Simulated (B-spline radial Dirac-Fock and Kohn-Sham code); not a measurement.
**Form factor and incoherent scattering function of Es⁷⁷⁺**

System: the Es⁷⁷⁺ ion, [Ar] 3d4.

Method: relativistic Hartree-Fock (Dirac-Fock) wave functions, averaged over the configuration. Computed with a radial atomic solver. f₀ is the Fourier transform of the spherical electron density, S the Waller-Hartree incoherent function, and s = sin θ/λ. The electron scattering factor follows from the Mott-Bethe formula f_e = 0.023934 Å⁻¹·(Z − f₀)/s².

| s (Å⁻¹) | f₀ | S | f_e (Å) |
| --- | --- | --- | --- |
| 0 | 22.000 | 0.000 | – |
| 0.05 | 21.996 | 0.004 | 737.210 |
| 0.1 | 21.982 | 0.017 | 184.334 |
| 0.15 | 21.960 | 0.039 | 81.950 |
| 0.2 | 21.929 | 0.069 | 46.115 |
| 0.25 | 21.889 | 0.108 | 29.529 |
| 0.3 | 21.841 | 0.155 | 20.519 |
| 0.35 | 21.784 | 0.210 | 15.087 |
| 0.4 | 21.718 | 0.274 | 11.560 |
| 0.45 | 21.644 | 0.345 | 9.143 |
| 0.5 | 21.562 | 0.425 | 7.414 |
| 0.6 | 21.373 | 0.606 | 5.161 |
| 0.7 | 21.153 | 0.816 | 3.802 |
| 0.8 | 20.903 | 1.052 | 2.921 |
| 0.9 | 20.625 | 1.313 | 2.316 |
| 1 | 20.321 | 1.596 | 1.883 |
| 1.1 | 19.993 | 1.900 | 1.563 |
| 1.2 | 19.642 | 2.220 | 1.319 |
| 1.4 | 18.884 | 2.903 | 0.978 |
| 1.6 | 18.063 | 3.627 | 0.757 |
| 1.8 | 17.200 | 4.374 | 0.604 |
| 2 | 16.310 | 5.127 | 0.495 |
| 2.5 | 14.084 | 6.963 | 0.325 |
| 3 | 12.018 | 8.636 | 0.231 |
| 3.5 | 10.248 | 10.100 | 0.173 |
| 4 | 8.823 | 11.353 | 0.135 |
| 5 | 6.910 | 13.330 | 0.088 |
| 6 | 5.835 | 14.792 | 0.062 |

f₀ starts at the number of electrons, 22, and has fallen to half at s ≈ 3.29 Å⁻¹. The sum of ⟨r²⟩ over the electrons is 0.2415 bohr². For an ion f_e diverges as s goes to zero, because of the net charge.
